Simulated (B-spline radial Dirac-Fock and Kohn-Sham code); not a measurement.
## X-ray form factors of nobelium in several charge states

These are calculated numbers from a radial atomic solver; the model is Dirac-Fock orbitals of the configuration average with a finite nucleus.

Configurations: No⁷⁴⁺ [Ar] 3d10; No⁷⁵⁺ [Ar] 3d9; No⁷⁷⁺ [Ar] 3d7. The first column is f₀ of No⁷⁴⁺, the others are differences from it.

| s (Å⁻¹) | No⁷⁴⁺ | Δ No⁷⁵⁺ | Δ No⁷⁷⁺ |
| --- | --- | --- | --- |
| 0 | 28.000 | -1.000 | -3.000 |
| 0.05 | 27.994 | -1.000 | -2.999 |
| 0.1 | 27.976 | -0.999 | -2.996 |
| 0.15 | 27.945 | -0.997 | -2.991 |
| 0.2 | 27.903 | -0.994 | -2.984 |
| 0.25 | 27.849 | -0.991 | -2.975 |
| 0.3 | 27.782 | -0.988 | -2.964 |
| 0.35 | 27.704 | -0.983 | -2.951 |
| 0.4 | 27.615 | -0.978 | -2.936 |
| 0.45 | 27.513 | -0.972 | -2.919 |
| 0.5 | 27.401 | -0.966 | -2.900 |
| 0.6 | 27.143 | -0.951 | -2.857 |
| 0.7 | 26.842 | -0.934 | -2.807 |
| 0.8 | 26.501 | -0.915 | -2.751 |
| 0.9 | 26.121 | -0.894 | -2.688 |
| 1 | 25.705 | -0.871 | -2.620 |
| 1.1 | 25.256 | -0.846 | -2.547 |
| 1.2 | 24.777 | -0.820 | -2.469 |
| 1.4 | 23.739 | -0.763 | -2.301 |
| 1.6 | 22.616 | -0.702 | -2.122 |
